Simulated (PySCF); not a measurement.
## TDDFT excited states: C5H4FN3

Species: C5H4FN3.
Z-matrix (Å and degrees, GFN2-xTB geometry), rows numbered from 1:
```
C 
C   1  1.3289
C   2  1.4513  1  122.58
N   3  1.3351  2  117.65  1   179.92
C   4  1.3148  3  116.00  2   179.99
N   5  1.3242  4  125.44  3     0.03
C   6  1.3180  5  113.49  4    -0.04
F   7  1.3221  6  116.42  5   179.99
N   7  1.3092  6  127.20  5    -0.06
H   1  1.0763  2  121.81  3   179.95
H   1  1.0771  2  120.46  3    -0.02
H   2  1.0798  1  122.86  3  -180.00
H   5  1.0820  4  117.69  3  -179.93
```

The calculation used TDDFT B3LYP/def2-SVPD, vertical, gas phase, core orbitals frozen in the response in PySCF.

| state | λ (nm) | E (eV) | f | symmetry | main configurations (H = HOMO, L = LUMO) |
| --- | --- | --- | --- | --- | --- |
| S1 | 297.6 | 4.17 | 0.0007 | – | H-1→L (96%) |
| S2 | 285.3 | 4.35 | 0.0030 | A″ | H-2→L (95%) |
| S3 | 244.9 | 5.06 | 0.0029 | A″ | H-1→L+1 (99%) |
| S4 | 242.9 | 5.10 | 0.251 | A′ | H→L (80%), H→L+1 (16%) |
| S5 | 241.3 | 5.14 | 0.0011 | – | H-2→L+1 (98%) |
| S6 | 223.3 | 5.55 | 0.142 | A′ | H→L+1 (54%), H-3→L (27%), H→L (16%) |
| S7 | 201.2 | 6.16 | 0.125 | A′ | H-3→L (62%), H→L+1 (28%) |
| S8 | 182.4 | 6.80 | 0.0001 | – | H-5→L (96%) |

Triplets, Tamm–Dancoff:

```tsv
state	E (eV)	λ (nm)	main configurations (H = HOMO, L = LUMO)
T1	3.39	365.9	H→L (92%)
T2	3.87	320.6	H-1→L (77%), H-2→L (19%)
T3	4.05	306.1	H-2→L (77%), H-1→L (20%)
```

The lowest singlet comes at 298 nm (402 kJ/mol) in the ultraviolet; it is very weak; its leading configuration is HOMO-1→LUMO (96%). The strongest level in the table is S4 at 5.10 eV (243 nm, f = 0.251). Löwdin shares by element: HOMO carbon 59% or more, nitrogen 17% or more (atoms not listed hold the other 24%); LUMO carbon 38% or more, nitrogen 24% or more (atoms not listed hold the other 38%). The listed states span 2.63 eV, and the widest gap between neighbours is 0.72 eV (S2 to S3). Weighted by f, the mean energy of these states is 5.47 eV. Of the 8 states listed, 3 reach f = 0.01 and 1 stays under 0.0005. Symmetry labels in Cs follow from the direction of the transition dipole and are given only for states with f of 0.002 or more. Singlets were solved by full linear response, triplets in the Tamm–Dancoff approximation.

One conformer stands for the species.

Time and hardware: the TDDFT B3LYP/def2-SVPD run behind this (13 atoms in its input) took 44 s of wall time on one thread of Arm Neoverse V2, with a peak memory of 0.81 GiB. The host was shared with other jobs, which can slow a run.
